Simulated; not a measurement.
The numbers below are computed, except where a source is named.
Ionisation of Rf+, [Rn] 5f14 6d1 7s2, to Rf2+, [Rn] 5f14 7s2, under several functionals. Scalar-relativistic Kohn-Sham, spin-polarised, spherical densities, finite nucleus; open shells are filled with parallel spins first (spin-orbit coupling, left out, can overturn this in heavy ions); a radial shooting solver on a logarithmic mesh with Libxc functionals.

functional                                      E(Rf+) (hartree)  Exc (hartree)  IE (eV)  -e(HOMO) (eV)  <r> HOMO (bohr)  IE error (eV)
PW91                                                 -38463.4119      -595.0419   13.937          9.737            2.437         -0.413
B86b exchange with PBE correlation                   -38462.8658      -594.5018   13.876          9.680            2.439         -0.474
AM05                                                 -38443.5676      -575.4941   13.897          9.696            2.426         -0.453
MS2 meta-GGA                                         -38460.2300      -589.8264   13.923          9.732            2.427         -0.427
exchange-only LDA                                    -38431.1655      -562.9580   12.952          8.820            2.472         -1.398
SOGGA                                                -38451.1359      -582.8982   13.813          9.625            2.433         -0.537
LDA (Slater exchange, Perdew-Wang correlation)       -38442.4590      -574.3456   14.171          9.920            2.425         -0.179

NIST Atomic Spectra Database: 14.35 eV (theoretical). Closest: LDA (Slater exchange, Perdew-Wang correlation). The Delta-SCF values span 1.22 eV, the total energies 32.25 hartree. The highest occupied level is 6d. Open shells are spherical and high-spin; term and fine-structure splittings are not resolved. Spin-orbit splitting is averaged out at the scalar-relativistic level.

Cost: 14 timed runs behind this took 0.27 to 0.33 s of wall time each (median 0.29 s), on one thread (processor not recorded).
